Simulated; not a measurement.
A made-up structure of C2H4SSi, closed shell:

```json
{"atom": "C1", "x (Å)": "0.0212", "y (Å)": "1.1572", "z (Å)": "-0.3679"}
{"atom": "S2", "x (Å)": "0.8904", "y (Å)": "0.3261", "z (Å)": "0.8950"}
{"atom": "C3", "x (Å)": "0.1125", "y (Å)": "-0.8310", "z (Å)": "0.7318"}
{"atom": "Si4", "x (Å)": "-0.7944", "y (Å)": "-2.0117", "z (Å)": "0.8573"}
{"atom": "H5", "x (Å)": "0.1549", "y (Å)": "0.7346", "z (Å)": "-1.4467"}
{"atom": "H6", "x (Å)": "-1.1189", "y (Å)": "1.2802", "z (Å)": "-0.1082"}
{"atom": "H7", "x (Å)": "0.5472", "y (Å)": "1.9483", "z (Å)": "-0.2637"}
{"atom": "H8", "x (Å)": "0.1871", "y (Å)": "-2.6036", "z (Å)": "-0.2975"}
```

It is relaxed with PBE-D4/def2-SVP and then PBE0-D4/def2-TZVP. Atoms count as bonded within 1.22 times the sum of their covalent radii (H–H: 0.88 Å). The end point is not checked to be a true minimum.

(1) Does its bonding change? (A judgement: the text doesn't fix the answer.)

## Answers

(1) Computed: No: no bond forms or breaks.

Where it ends: The first stage lowers the energy by 4.53 eV in 12 steps. It ends as C₂H₄SSi ([CH3][S][C][SiH]):
```
8
angstrom
C 0.0447 1.4348 -0.4190
S 0.8264 0.3539 0.8194
C 0.0817 -1.0598 0.7428
Si -0.7819 -2.5258 0.9347
H 0.1492 0.9836 -1.4041
H -1.0070 1.5620 -0.1683
H 0.5607 2.3956 -0.3871
H 0.1262 -3.1444 -0.1184
```

Labels in which every atom is bracketed show which atoms are joined, not bond orders.

For scale, one of the runs: PBE0-D4/def2-TZVP relaxation, 160 basis functions, launched by `dft run in.yaml --threads 2 --pin off --events-out ev --progress --plain --max-ram 4352MiB`. The run took about 54 s on 2 CPU threads of an Arm Neoverse V1 (shared host).
